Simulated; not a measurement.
germylsilane (H₆GeSi), singlet, geometry from GFN2-xTB; BLYP/def2-SVP.

A correct input:

Here is a job for the program.
Input:
```yaml
crystal:
  periodic: [false, false, false]
  atoms:
    - {symbol: Si, position_ang: [-1.56704071, 0.16693932, 0.03758954]}
    - {symbol: Ge, position_ang: [0.74957058, -0.07985294, -0.01798040]}
    - {symbol: H, position_ang: [-2.14643979, -0.68810588, 1.07390640]}
    - {symbol: H, position_ang: [-1.92532104, 1.55570653, 0.32693199]}
    - {symbol: H, position_ang: [-2.15072553, -0.20470937, -1.25157588]}
    - {symbol: H, position_ang: [1.24574300, -1.41299042, -0.49700975]}
    - {symbol: H, position_ang: [1.48093017, 0.88627488, -0.90376928]}
    - {symbol: H, position_ang: [1.44812445, 0.08196777, 1.30063566]}
basis:
  gaussian:
    orbitals: def2-SVP
hamiltonian:
  xc: blyp
```

It converges to -2369.75253 Eh.

Edit:
```diff
   xc: blyp
+scf: {max_iter: 200}
```

**Question.** What happens when this is run?

**Answer.** A plane-wave key was typed in a Gaussian-basis run. The program stops before any SCF cycle: `Error: invalid value for 'basis.gaussian': such a run doesn't read scf.max_iter; remove what it names`.

Edit:
```diff
   xc: blyp
+total_charge: 1
```

**Question.** What happens when this is run?

**Answer.** The charge was typed as 1. The run ends without an error, but with the wrong result: -2369.36582 Eh against -2369.75253 Eh for the correct input (242.7 kcal/mol). Signs: <S^2> 0.75 in place of 0.00.

Edit:
Input:
```diff
 hamiltonian:
-  xc: blyp
+  xc: byp
```

**Question.** What does the program do after this edit?

**Answer.** The functional is misspelt as byp. The program stops before any SCF cycle: `Error: YAML parse error: error: line 16 column 7: hamiltonian.xc: unknown variant 'byp', expected one of 'lda', 'lda-pw', 'pw92', 'pbe', 'pbesol', 'rpbe', 'revpbe', 'blyp', 'pbe0', 'revpbe0', 'b3lyp', 'b3lyp5', 'hse06', 'wpbeh', 'hiss', 'lc_wpbe', 'cam_b3lyp',`.

Edit:
```diff
 crystal:
-  periodic: [false, false, false]
   atoms:
```

**Question.** What happens when this is run?

**Answer.** periodic was left out. The program stops before any SCF cycle: `Error: YAML parse error: error: line 2 column 3: crystal: missing field 'lattice' (a structure is typed as 'lattice' and 'atoms', a molecule's as 'atoms' in Å alone, or read from a run's directory, 'checkpoint')`.
